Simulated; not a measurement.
Species: neutral oganesson. Configuration: [Rn] 5f14 6d10 7s1.5 7p6 7d0.5 (fractional occupations, a model configuration).

All-electron calculation, Dirac Kohn-Sham, LDA (Slater exchange, Perdew-Zunger correlation), spin-unpolarised, spherical densities, finite nucleus; open shells are shared between the two j in proportion to 2j + 1; Fermi nuclear charge, rms radius 6.14 fm (estimated from 0.836 A^(1/3) + 0.57 fm). Program: a radial shooting solver on a logarithmic mesh with Libxc functionals.

Energy parts (Ry):
total: -109629.6317
kinetic: 167443.1428
electron-nucleus: -313713.7083
Hartree: 38157.1356
exchange-correlation: -1516.2017

Orbitals (lengths in bohr, moments of r in powers of bohr; r(max) is where P^2 peaks):
orbital  occ.  eigenvalue (Ry)    r(max)       <r>
1s1/2       2        -16272.41  0.004513  0.008833
2s1/2       2        -3398.807   0.03108   0.03615
2p1/2       2        -3334.816   0.01923   0.02739
2p3/2       4        -2250.178   0.03247   0.04196
3s1/2       2        -923.1793   0.09053   0.09683
3p1/2       2        -887.2161   0.08146   0.08870
3p3/2       4        -622.4937    0.1069    0.1147
3d3/2       4        -561.3526   0.08035   0.09741
3d5/2       6        -519.4912   0.08635    0.1042
4s1/2       2        -271.8593    0.2011    0.2080
4p1/2       2        -253.1750    0.1945    0.2025
4p3/2       4        -176.3760    0.2406    0.2493
4d3/2       4        -146.2688    0.2266    0.2401
4d5/2       6        -134.6762    0.2379    0.2520
4f5/2       6        -95.32165    0.1927    0.2307
4f7/2       8        -91.85096    0.1975    0.2362
5s1/2       2        -75.35220    0.3978    0.4075
5p1/2       2        -66.57915    0.3987    0.4109
5p3/2       4        -43.61987    0.4832    0.4999
5d3/2       4        -30.58436    0.4949    0.5221
5d5/2       6        -27.48010    0.5174    0.5469
6s1/2       2        -16.33640    0.7705    0.8058
6p1/2       2        -12.87651    0.7980    0.8445
5f5/2       6        -11.82539    0.5418    0.6062
5f7/2       8        -11.10408    0.5533    0.6203
6p3/2       4         -7.38024    0.9827     1.054
6d3/2       4         -3.15364     1.117     1.258
6d5/2       6         -2.63524     1.179     1.338
7s1/2     1.5         -2.22837     1.622     1.793
7p1/2       2         -1.30523     1.797     2.054
7p3/2       4         -0.58493     2.401     2.836
7d3/2     0.2         -0.03364     5.258     9.299
7d5/2     0.3         -0.02895     8.317     10.71

The highest occupied level is 7d5/2 at -0.394 eV. The density falls to 0.001 e/bohr^3 at r = 4.79 bohr. The electron density at the nucleus is 6.072e+07 e/bohr^3. Summed over all electrons, <r^2> = 156.7 bohr^2, which gives a Langevin (diamagnetic) susceptibility term of -124 x 10^-6 cm^3/mol.

Time and hardware: the calculation behind this took 0.24 s on one thread (processor not recorded).
